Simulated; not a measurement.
Total energies of `CN(C)c1cc2sc(-c3cc4sc(-c5cc6sc(-c7cc8sc(C#N)cc8s7)cc6s5)cc4s3)cc2s1` from the program at PBE-D4/def2-SVP, gas phase (1 Eh = 27.2114 eV = 2625.5 kJ/mol). The reference geometry is relaxed at r2SCAN-D4/def2-SVP.

```json
{"state": "charge 0 singlet", "geometry": "reference", "energy (Eh)": "-4327.85892"}
{"state": "charge 1 doublet", "geometry": "reference", "energy (Eh)": "-4327.65127"}
{"state": "charge -1 doublet", "geometry": "reference", "energy (Eh)": "-4327.92152"}
{"state": "free C atom (triplet)", "geometry": "–", "energy (Eh)": "-37.75124"}
{"state": "free N atom (quartet)", "geometry": "–", "energy (Eh)": "-54.46658"}
{"state": "free S atom (triplet)", "geometry": "–", "energy (Eh)": "-397.80063"}
{"state": "free H atom (doublet)", "geometry": "–", "energy (Eh)": "-0.49863"}
```

Single mean-field runs in def2-SVP are fitted with def2-universal-jkfit.

(1) Work out the vertical ionisation energy to the doublet.

(2) Work out the vertical electron affinity, to the doublet.

(3) Give the fundamental gap IE − EA, the Mulliken electronegativity (IE + EA)/2 and the hardness (IE − EA)/2.

(4) What is the binding energy per atom against free atoms?

(1) E(charge 1 doublet) − E(charge 0 singlet) = -4327.65127 − (-4327.85892) = 0.20765 Eh = 5.65 eV. For comparison, −ε of the highest occupied level is 4.27 eV at this level, 1.38 eV less.

(2) E(charge 0 singlet) − E(charge -1 doublet) = -4327.85892 − (-4327.92152) = 0.06260 Eh = 1.70 eV. The basis lacks diffuse functions, which makes affinities too small.

(3) From the values in Eh: IE − EA = 0.20765 − 0.06260 = 0.14505 Eh = 3.95 eV; (IE + EA)/2 = 3.68 eV; (IE − EA)/2 = 1.97 eV. The HOMO–LUMO gap of the same run is 1.29 eV, 2.66 eV smaller than the fundamental gap.

(4) Atoms: 27 × (-37.75124) + 2 × (-54.46658) + 8 × (-397.80063) + 14 × (-0.49863) = -4317.60250 Eh. Binding: -4317.60250 − (-4327.85892) = 10.25642 Eh = 279.09 eV, or 5.47 eV for each of 51 atoms (no zero-point energy, no counterpoise term).

Timing: 3 timed runs behind this (PBE-D4/def2-SVP single point; inputs of 51 atoms) took 11 to 12 s of wall time each, on one NVIDIA H100 GPU, with 2 threads of AMD EPYC 7R13. Launch command: `dft run in.yaml --threads 2 --pin off --events-out ev --progress --plain --max-ram 32768MiB --backend cuda --devices 0, --max-vram 18GiB`. The hosts and some GPUs were shared, and the program was a development build.
